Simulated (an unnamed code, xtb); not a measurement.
**C2H8N2Si2: which of two isomers lies lower**

We compare X, `C=N[Si@@H]1C[SiH2]N1`, a singlet, with Y, `CN([SiH3])[SiH2]C#N`, a singlet. Both are isolated molecules in the gas phase, relaxed with PBE0-D3(BJ)/def2-SVP; the shapes shown needn't be the lowest conformers.

X (Å):

```xyz
14

C    -1.1209    0.9062   -0.1348
C     2.2956   -1.3117    0.1371
N    -0.2995    0.0650   -0.5937
N     0.2641   -2.7890   -0.2962
Si    0.4306   -1.2006    0.3912
Si    1.9698   -3.0142   -0.6310
H    -1.4752    0.9294    0.9208
H    -1.5459    1.6949   -0.7850
H    -0.0751   -1.0585    1.7996
H     2.9021   -1.3189    1.0545
H     2.6924   -0.5568   -0.5575
H     2.3199   -3.1455   -2.0804
H     2.5977   -4.1686    0.0872
H    -0.5460   -3.3635   -0.4890
```

Y (Å):

```xyz
14

C     0.1078   -0.0802   -1.7219
C     0.3653    2.9978   -0.2531
N     0.0946    0.0842   -0.2684
N    -0.0553    3.9868   -0.6896
Si   -0.8306   -1.0799    0.6568
Si    1.0251    1.3742    0.4017
H     0.2761    0.8823   -2.2323
H    -0.8629   -0.4578   -2.0840
H     0.8904   -0.7836   -2.0570
H    -2.2540   -1.0808    0.1987
H    -0.7434   -0.6965    2.0942
H    -0.2939   -2.4648    0.4723
H     0.8910    1.3919    1.8799
H     2.4542    1.3524   -0.0219
```

Question: Estimate E(Y) − E(X) at the level CCSD(T)/def2-SVP + ΔMP2/def2-TZVPP.

Answer: Calculated at CCSD(T)/def2-SVP + ΔMP2/def2-TZVPP: E(Y) − E(X) = +14.7 kcal/mol, so structure X lies lower.

The same difference at several levels:

| level | geometry | E(Y) − E(X) (kcal/mol) | departure from the last row (kcal/mol) | job, with rough time for the two |
| --- | --- | --- | --- | --- |
| GFN2-xTB | GFN2-xTB | −1.0 | −15.8 | optimisation |
| HF/STO-3G | GFN2-xTB | −12.3 | −27.0 | single point, 0.34 s |
| r2SCAN-D4/def2-SVP | GFN2-xTB | +16.6 | +1.9 | single point, 3.6 s |
| PBE0-D3(BJ)/def2-SVP | PBE0-D3(BJ)/def2-SVP | +20.2 | +5.5 | optimisation, 53 s |
| HF/def2-SVP | PBE0-D3(BJ)/def2-SVP | +6.7 | −8.0 | part of the CCSD(T) run |
| MP2/def2-SVP | PBE0-D3(BJ)/def2-SVP | +7.0 | −7.7 | part of the CCSD(T) run |
| CCSD(T)/def2-SVP | PBE0-D3(BJ)/def2-SVP | +6.7 | −8.0 | single point |
| CCSD(T)/def2-SVP + ΔMP2/def2-TZVPP | PBE0-D3(BJ)/def2-SVP | +14.7 |  | single point, 44 s |

As drawn, Y has 1 C–N, 1 C≡N, 2 Si–H in place of 1 C=N, 1 N–Si, 1 C–Si, 1 C–H, 1 N–H. Structure X has a 4-membered ring, Y no ring.

GFN2-xTB, HF/STO-3G put the two in the other order. The largest departure from CCSD(T)/def2-SVP + ΔMP2/def2-TZVPP is that of HF/STO-3G, 27.0 kcal/mol. The last row adds to CCSD(T) the change of the MP2 difference between the two basis sets, here +8.0 kcal/mol, a large step that makes the value less sure.

With thermal terms from frequencies at re-optimised GFN2-xTB minima (ideal gas, soft modes damped towards free rotors, one conformer each, 298.15 K, 1 atm): on the last row, ΔE + ΔZPE = +12.0, ΔH = +12.7, ΔG = +11.0 kcal/mol.

The correlated steps freeze 14 core orbitals. Mirror images aren't counted in ΔG. Run with the unnamed code, xtb 6.7.1; the last row on 4 threads of Arm Neoverse V1 on a shared host.

Wall-clock times with 14 atoms in the input: unnamed code (10 runs), 0.16 to 34 s each. They ran on 4 threads of Arm Neoverse V1. The times give a sense of scale. The machines were shared, and the unnamed code was a development build.
